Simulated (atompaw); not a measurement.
Scattering properties, PAW (atompaw) potential for niobium

```json
{
 "Element": "Nb",
 "Generator": "atompaw 4.2.0.5",
 "Type": "PAW",
 "Functional": "PBE",
 "Relativity": "scalar-relativistic",
 "Frozen core": "[Kr]",
 "Valence charge": "5",
 "Reference configuration": "4d4 5s0 5p0 (charge +1)",
 "Partial waves": "5s (bound, empty): rc 3.00 bohr; 5s channel at -0.3 Ry: rc 3.00 bohr; 5p (bound, empty): rc 3.00 bohr; 5p channel at 0.05 Ry: rc 3.00 bohr; 4d (bound): rc 0.45 bohr; 4d channel at 0.65 Ry: rc 3.00 bohr",
 "Local potential": "bessel scheme, radius 2.50 bohr",
 "Core correction": "smooth core density matched at 2.60 bohr",
 "Augmentation charge": "sinc compensation charge, radius 2.30 bohr; PAW radius 3.00 bohr; waves and projectors: custom polynom gramschmidtortho"
}
```

The phase is arctan(r·u′/u) with u = r·R(r), unwrapped; energies in Ry, scanned from -3 to 5 Ry. A pole is an energy at which the radial function vanishes at the test radius. The pseudo phase is shifted by a multiple of π to meet the all-electron one at the reference energy, and phase errors are pseudo minus all-electron; the curves can meet again beyond the range given. Levels narrower than the energy grid can be missing from the lists of poles.

```tsv
channel	radius (bohr)	reference energy (Ry)	poles, all-electron	poles, pseudo	unbroken range about the reference energy with phases within 0.05 rad	phase error 1 Ry above the reference energy (rad)
s	3.02	-0.69	1.06	0.54, 1.13	below 0.5	-0.002
p	3.02	-0.42	-2.97, 2.05	-0.94, 2.19	-0.9 to 3.4	+0.002
d	3.02	-0.68	-0.36, 3.93	-0.36, 2.44	below 1.2	-0.001
```

Note: ghost state, extra bound levels that the all-electron valence spectrum of the same l lacks: p at -13.0 eV. A true bound ghost makes a file unfit for plane-wave use. The 4d radius (0.45 bohr) lies inside the outermost node of the all-electron wave (0.55 bohr), which a nodeless pseudo-wave cannot match soundly.

Phases in the s channel:

| E (Ry) | all-electron | pseudo |
| --- | --- | --- |
| -3.00 | 1.328 | 1.326 |
| -2.52 | 1.289 | 1.287 |
| -2.04 | 1.225 | 1.224 |
| -1.56 | 1.100 | 1.099 |
| -1.08 | 0.756 | 0.756 |
| -0.60 | -0.433 | -0.433 |
| -0.12 | -1.217 | -1.217 |
| 0.36 | -1.437 | -1.441 |
| 0.84 | -1.538 | -4.671 |
| 1.32 | -1.603 | -4.736 |
| 1.80 | -1.657 | -4.786 |
| 2.28 | -1.714 | -4.834 |
| 2.76 | -1.788 | -4.891 |
| 3.24 | -1.917 | -4.973 |
| 3.72 | -2.250 | -5.130 |
| 4.20 | -3.408 | -5.576 |
| 4.68 | -4.229 | -6.821 |

The atompaw run behind this took 3.4 s of wall time on one thread (processor not recorded).
